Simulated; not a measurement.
`C#C[SiH2]C#C` + PH₃ → `C#C[SiH2]P` + `C#C` at 500 K and 1 bar (ligand exchange at the Si–C bond).

Program: an electronic-structure code. Geometries: PBE0-D4/def2-TZVP. ΔE: electronic, gas phase. CCSD(T)/CBS adds triple-zeta CCSD(T) − MP2 to the extrapolated MP2 energy (def2 sets, frozen cores). This one scheme is used for every species. Each species was taken in one conformer, which may not be the lowest.

```tsv
species	CCSD(T)/CBS energy (Eh)	H − E (kJ/mol)	S (J/(mol·K))
`C#C[SiH2]C#C`	-443.57893	189.1	384.2
PH₃	-342.72256	81.5	231.4
`C#C[SiH2]P`	-709.06864	185.0	391.8
`C#C`	-77.22717	90.7	225.3
```

H − E and S are ideal-gas, rigid-rotor, harmonic terms from PBE0-D4/def2-TZVP, for one conformer and one mirror image of each species. 1 Eh = 2625.50 kJ/mol, R = 8.31446 J/(mol·K).

Q: By hand: ΔE, ΔH, ΔS and ΔG.

A: ΔE = (-709.06864) + (-77.22717) − (-443.57893) − (-342.72256) = 0.00568 Eh = 14.9 kJ/mol. Δ(H − E) = 185.0 + 90.7 − 189.1 − 81.5 = 5.1, so ΔH = 20.0 kJ/mol. ΔS = 391.8 + 225.3 − 384.2 − 231.4 = 1.5 J/(mol·K). ΔG = 20.0 − 500 × (1.5)/1000 = 19.2 kJ/mol.

Q: By hand: the equilibrium constant, and the temperature at which ΔG would vanish if ΔH and ΔS stayed fixed.

A: log₁₀ K = −ΔG/(RT ln 10) = -2.0. ΔG = 0 at ΔH/ΔS = 13333 K, far beyond where these terms or the molecules hold.

The number of gas molecules stays the same, so ΔS is small and ΔH decides. A doubt of 5 kJ/mol in ΔE shifts log₁₀ K by 0.5 here. Other conformers and mirror images would add mixing entropy, several J/(mol·K) or more a flexible species. These are equilibria of isolated gas molecules and say nothing of rates. Largest T1 diagnostic: 0.014 (customary marks: 0.02 for closed shells, 0.045 for open ones).

Wall times of runs on species here (4 to 9 atoms): PBE0-D4/def2-TZVP relaxation (4 runs), 2.4 to 41 s each; PBE0-D4/def2-TZVP vibrational analysis (4 runs), 6 s to 4.6 min each. They ran on 2 threads of Arm Neoverse V1 (where recorded). Some hosts were shared, so the times are rough. The program was a development build.
